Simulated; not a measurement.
Isolated molecules relaxed with PBE0-D4/def2-TZVP; ΔE leaves out vibrations. CCSD(T)/CBS adds triple-zeta CCSD(T) − MP2 to the extrapolated MP2 energy (def2 sets, frozen cores). This one scheme is used for every species. DFT in def2-TZVPP. B3LYP here is the variant with VWN-RPA as its local correlation; programs differ in this. Each species was taken in one conformer, which may not be the lowest.

Reaction (formal exchange of groups at a C–Si bond): `N=C[SiH](N)N` + `C=S` → `N=CC=S` + `N[SiH2]N`

```json
{"level": "PBE0-D4", "ΔE (eV)": "-0.04"}
{"level": "PBE0", "ΔE (eV)": "-0.06"}
{"level": "B3LYP", "ΔE (eV)": "-0.04"}
{"level": "SCS-MP2/def2-QZVPP", "ΔE (eV)": "-0.01"}
```

Task: What does CCSD(T)/CBS give? (An estimate is asked.)

Result: The calculation gave: +0.02 eV. The listed levels differ from it by -0.06, -0.08, -0.06, -0.03 eV.

Largest T1 diagnostic among the species: 0.016.

From PBE to PBE0 (25 % exact exchange), in def2-TZVPP and without D4, ΔE moves by +0.04 eV. In def2-TZVPP, CCSD(T) changes the Hartree–Fock value by −0.05 eV (the triples alone add −0.03 eV) and MP2 changes it by −0.10 eV.

CCSD(T)/CBS has its own doubt, a few kJ/mol and more with outer-core shells, so smaller differences from it don't rank the levels.

Wall times of runs on species here (4 to 12 atoms): PBE0-D4/def2-TZVPP single point (4 runs), 0.6 to 3.1 s each on 2 to 4 threads; PBE0-D4/def2-TZVP vibrational analysis (3 runs), 12 to 80 s each on 2 threads. They ran on AMD EPYC 7R13 or Arm Neoverse V1. The hosts were shared with other jobs. The program was a development build.
